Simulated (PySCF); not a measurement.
C₅H₆O₂, SMILES C#C[C@H]1O[C@@H](C)O1. Heavy atoms are numbered as in [CH:1]#[C:2][C@H:3]1[O:4][C@@H:5]([CH3:6])[O:7]1. Hydrogens are named by the atom that carries them.

The structure is a stationary point at ωB97X-D3(BJ)/def2-SVP. The structure was generated by enumeration; whether it is a known compound was not checked.

These are PySCF with KT2/pcSseg-1 values and carry that method's errors.

GIAO shieldings, no solvent; atoms alike by connectivity are averaged. δ = σ(ref) − σ: ¹³C against TMS (σ = 185.1 ppm); ¹⁷O against H2O (σ = 330.4 ppm); ¹H against TMS (σ = 31.47 ppm), references at their B3LYP-D3(BJ)/def2-TZVP geometries, non-relativistic.

```
nucleus     atoms  count  δ (ppm)
-------  --------  -----  -------
¹³C       C5 (CH)      1    117.0
¹³C       C3 (CH)      1    102.7
¹³C            C2      1     80.4
¹³C       C1 (CH)      1     76.7
¹³C      C6 (CH3)      1     29.3
¹⁷O            O4      2    113.8
¹H        H on C3      1     6.89
¹H        H on C5      1     6.65
¹H        H on C1      1     3.10
¹H        H on C6      3     1.89
```
